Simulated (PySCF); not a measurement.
The PySCF input:
```python
from pyscf import gto, scf, dft

mol = gto.M(
    atom='''
C     1.96024324   -1.30059772    0.45737168
Si    0.14469609   -0.50452579   -0.32933349
N    -1.02023605   -1.51806299   -0.86847471
Cl    0.83924070    0.71692841   -1.98213621
Br   -0.75748201    0.64261549    1.32968212
H     1.52794348   -1.85526862    1.07735516
H     2.20654701   -1.73221456   -0.46649858
H     2.39999256   -0.39412079    0.70293823
H    -1.70438768   -2.04175301   -0.26921557
H    -1.06834448   -1.96356075   -1.81969295
''',
    basis='sto-3g',
    verbose=4,
)

mf = dft.RKS(mol)
mf.xc = 'r2scan'
mf.kernel()
g = mf.nuc_grad_method()
grad = g.kernel()
```

What does this run give for the HOMO energy, Mulliken (on the basis functions themselves) charges in atom order?


| Item | Result |
|---|---|
| HOMO energy | -3.87 eV |
| Mulliken (on the basis functions themselves) charges in atom order | C1 -0.41, Si2 0.85, N3 -0.59, Cl4 -0.36, Br5 -0.19, H6 0.11, H7 0.10, H8 0.11, H9 0.20, H10 0.19 |

Roughly what does it cost on one core?

around 16 core-seconds (rough).
